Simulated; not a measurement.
Results of a calculation; reference values are marked as such.
Po I, 84 electrons, occupied as [Xe] 4f12 5d10 6s2 6p6 (not the ground configuration).

Code: a radial shooting solver on a logarithmic mesh with Libxc functionals. Model: scalar-relativistic Kohn-Sham, LDA (Slater exchange, Perdew-Wang correlation), spin-polarised, spherical densities, point nucleus; open shells are filled with parallel spins first (spin-orbit coupling, left out, can overturn this in heavy ions).

Energy parts (eV):
part                       energy
total                  -603202.19
kinetic                 686925.49
electron-nucleus      -1507459.77
Hartree                 227906.10
exchange-correlation    -10574.02

Orbitals (lengths in bohr, moments of r in powers of bohr; <r^-3> diverges for s and p1/2; r(max) is where P^2 peaks):
| orbital | occ. | eigenvalue (eV) | <1/r> | <r^-3> | <r> | r(max) |
|---|---|---|---|---|---|---|
| 1s up | 1 | -93263.03 | 105.3 | - | 0.01554 | 0.009478 |
| 1s down | 1 | -93263.03 | 105.3 | - | 0.01554 | 0.009478 |
| 2s up | 1 | -16873.69 | 24.74 | - | 0.06540 | 0.05527 |
| 2s down | 1 | -16873.57 | 24.74 | - | 0.06540 | 0.05527 |
| 2p up | 3 | -14401.57 | 21.53 | 32550 | 0.05970 | 0.04624 |
| 2p down | 3 | -14401.47 | 21.53 | 32550 | 0.05970 | 0.04624 |
| 3s up | 1 | -4136.956 | 9.160 | - | 0.1688 | 0.1559 |
| 3s down | 1 | -4135.027 | 9.162 | - | 0.1688 | 0.1559 |
| 3p up | 3 | -3433.511 | 8.236 | 7618 | 0.1712 | 0.1566 |
| 3p down | 3 | -3431.534 | 8.238 | 7624 | 0.1711 | 0.1566 |
| 3d up | 5 | -2737.534 | 7.714 | 909.9 | 0.1552 | 0.1276 |
| 3d down | 5 | -2735.974 | 7.717 | 910.6 | 0.1551 | 0.1275 |
| 4s up | 1 | -995.2945 | 3.985 | - | 0.3684 | 0.3488 |
| 4s down | 1 | -992.3525 | 3.983 | - | 0.3685 | 0.3488 |
| 4p up | 3 | -763.1345 | 3.574 | 1937 | 0.3928 | 0.3685 |
| 4p down | 3 | -760.3465 | 3.572 | 1934 | 0.3930 | 0.3686 |
| 4d up | 5 | -502.2038 | 3.231 | 207.9 | 0.4096 | 0.3728 |
| 4d down | 5 | -499.5108 | 3.228 | 207.4 | 0.4099 | 0.3729 |
| 4f up | 7 | -217.0605 | 2.879 | 44.31 | 0.4163 | 0.3294 |
| 4f down | 5 | -214.2312 | 2.875 | 44.18 | 0.4172 | 0.3297 |
| 5s up | 1 | -194.0260 | 1.751 | - | 0.7877 | 0.7388 |
| 5s down | 1 | -193.1374 | 1.747 | - | 0.7891 | 0.7399 |
| 5p up | 3 | -124.7026 | 1.518 | 416.1 | 0.8878 | 0.8183 |
| 5p down | 3 | -124.0538 | 1.514 | 413.6 | 0.8896 | 0.8196 |
| 5d up | 5 | -46.6277 | 1.209 | 33.16 | 1.090 | 0.9509 |
| 5d down | 5 | -46.2367 | 1.205 | 32.90 | 1.093 | 0.9533 |
| 6s up | 1 | -21.4607 | 0.6841 | - | 1.896 | 1.677 |
| 6s down | 1 | -21.3483 | 0.6826 | - | 1.900 | 1.681 |
| 6p up | 3 | -7.8667 | 0.5118 | 45.22 | 2.502 | 2.085 |
| 6p down | 3 | -7.8101 | 0.5103 | 44.89 | 2.509 | 2.090 |

The highest occupied level is 6p down at -7.810 eV. Summed over all electrons, <r^2> = 78.00 bohr^2, which gives a Langevin (diamagnetic) susceptibility term of -61.8 x 10^-6 cm^3/mol. The density falls to 0.001 e/bohr^3 at r = 4.60 bohr.

Cost: the calculation behind this took 0.48 s of wall time on one thread (processor not recorded).
